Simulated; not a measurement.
Reactions of CH5FSiZn (`[F][Zn][CH2][SiH3]`).

Program: an electronic-structure code. Geometries: PBE0-D4/def2-TZVP. ΔE: electronic, gas phase. CBS: MP2 limit from def2 TZ/QZ plus the TZ coupled-cluster correction, frozen cores. This one scheme is used for every species. Functionals use def2-TZVPP. Elements past krypton have def2 core potentials. For As, Ge, Se, Sn outer-core shells are correlated without core-valence functions, which leaves a few kJ/mol of doubt a bond. Scalar relativity is left out up to krypton. Each species was taken in one conformer, which may not be the lowest.

```
                                                                                  reaction  CCSD(T)/CBS(def2) (kJ/mol)
                          `[F][Zn][CH2][SiH3]` + `OC(O)=S` → `OC(=S)OC[SiH3]` + `[F][ZnH]`                           ?
            `[F][Zn][CH2][SiH3]` + `[OH][GeH2][F]` → `[F][GeH2][O][SiH3]` + `[CH3][Zn][F]`                         -94
                   `[F][Zn][CH2][SiH3]` + `OC(O)(O)F` → `OC(O)(F)O[SiH3]` + `[CH3][Zn][F]`                         -80
                           `[F][Zn][CH2][SiH3]` + silanol → `[F][Zn][O][SiH3]` + `C[SiH3]`                         -48
                            `[F][Zn][CH2][SiH3]` + `OB(O)O` → `OB(O)OC[SiH3]` + `[F][ZnH]`                         127
                           `[F][Zn][CH2][SiH3]` + `OB(O)O` → `OB(O)[O][Zn][F]` + `C[SiH3]`                           ?
`[F][Zn][CH2][SiH3]` + `C[O][SnH]([OH])[Cl]` → `C[O][SnH]([Cl])[O][SiH3]` + `[CH3][Zn][F]`                        -102
                           `[F][Zn][CH2][SiH3]` + arsine → `[SiH3][AsH2]` + `[CH3][Zn][F]`                         -25
             `[F][Zn][CH2][SiH3]` + `N[Si](N)(O)O` → `N[Si](N)(O)O[SiH3]` + `[CH3][Zn][F]`                           ?
                                  `[F][Zn][CH2][SiH3]` + H₂Se → `[F][Zn][CH2][SeH]` + SiH₄                          58
```

Fill in the missing values. (An estimate is asked.)

The program gave: `[F][Zn][CH2][SiH3]` + `OC(O)=S` → `OC(=S)OC[SiH3]` + `[F][ZnH]`: +102.7 kJ/mol; `[F][Zn][CH2][SiH3]` + `OB(O)O` → `OB(O)[O][Zn][F]` + `C[SiH3]`: -26.1 kJ/mol; `[F][Zn][CH2][SiH3]` + `N[Si](N)(O)O` → `N[Si](N)(O)O[SiH3]` + `[CH3][Zn][F]`: -100.5 kJ/mol.

Largest T1 diagnostic: 0.018, for `[F][ZnH]`.

Wall times of runs on species here (3 to 14 atoms): PBE0-D4/def2-TZVPP single point (24 runs), 0.35 to 8 s each on 2 to 4 threads, plus one NVIDIA H100 GPU for 4 of the runs; CCSD(T)/def2-TZVPP single point (18 runs), 0.95 s to 2 min each on 2 to 4 threads, plus one NVIDIA H100 GPU for 7 of the runs; PBE0-D4/def2-TZVP relaxation (24 runs), 1.4 s to 3 min each on 2 to 4 threads, plus one NVIDIA H100 GPU for 5 of the runs; PBE0-D4/def2-TZVP vibrational analysis (16 runs), 4.5 s to 2.6 min each on 2 to 4 threads. They ran on various AMD EPYC, Arm Neoverse and Intel Xeon processors (where recorded). Some hosts and some GPUs were shared, so the times are rough. The program was a development build.
